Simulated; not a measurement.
Cl6+, configuration [Ne] 3s1 (the NIST ground configuration).

All-electron calculation, non-relativistic Kohn-Sham, AM05, spin-polarised, spherical densities, point nucleus; open shells are filled with parallel spins first. Program: a radial shooting solver on a logarithmic mesh with Libxc functionals.

Energy parts (eV):
| part | energy |
|---|---|
| total | -12191.483 |
| kinetic | 12174.252 |
| electron-nucleus | -27807.809 |
| Hartree | 4095.280 |
| exchange-correlation | -653.206 |

Orbitals (lengths in bohr, moments of r in powers of bohr):
| orbital | occ. | eigenvalue (eV) | <1/r> | <r> | <r^4> |
|---|---|---|---|---|---|
| 1s up | 1 | -2844.847 | 16.52 | 0.09157 | 0.0003265 |
| 1s down | 1 | -2844.464 | 16.52 | 0.09158 | 0.0003266 |
| 2s up | 1 | -357.0061 | 3.304 | 0.4437 | 0.09716 |
| 2s down | 1 | -356.5591 | 3.306 | 0.4432 | 0.09620 |
| 2p up | 3 | -298.8168 | 3.225 | 0.4030 | 0.08527 |
| 2p down | 3 | -298.3633 | 3.228 | 0.4023 | 0.08407 |
| 3s up | 1 | -106.8391 | 1.105 | 1.271 | 5.021 |
| 3s down | 0 | -103.0203 | 1.101 | 1.279 | 5.235 |
| 3p up | 0 | -92.0821 | 1.036 | 1.320 | 6.167 |
| 4s up | 0 | -49.2667 | 0.5492 | 2.577 | 77.56 |

The highest occupied level is 3s up at -106.84 eV. Summed over all electrons, <r^2> = 3.530 bohr^2, which gives a Langevin (diamagnetic) susceptibility term of -2.8 x 10^-6 cm^3/mol. The electron density at the nucleus is 3205 e/bohr^3. The density falls to 0.001 e/bohr^3 at r = 2.34 bohr. For comparison, the ionisation energy in NIST's Atomic Spectra Database is 114.20 eV (measured). In exact Kohn-Sham theory the highest level is minus the ionisation energy, but local and semilocal functionals leave it too shallow, through self-interaction and a potential that decays too fast; potentials with the right tail come closer.

Run time: the calculation behind this took 0.1 s (wall time) on one thread (processor not recorded).
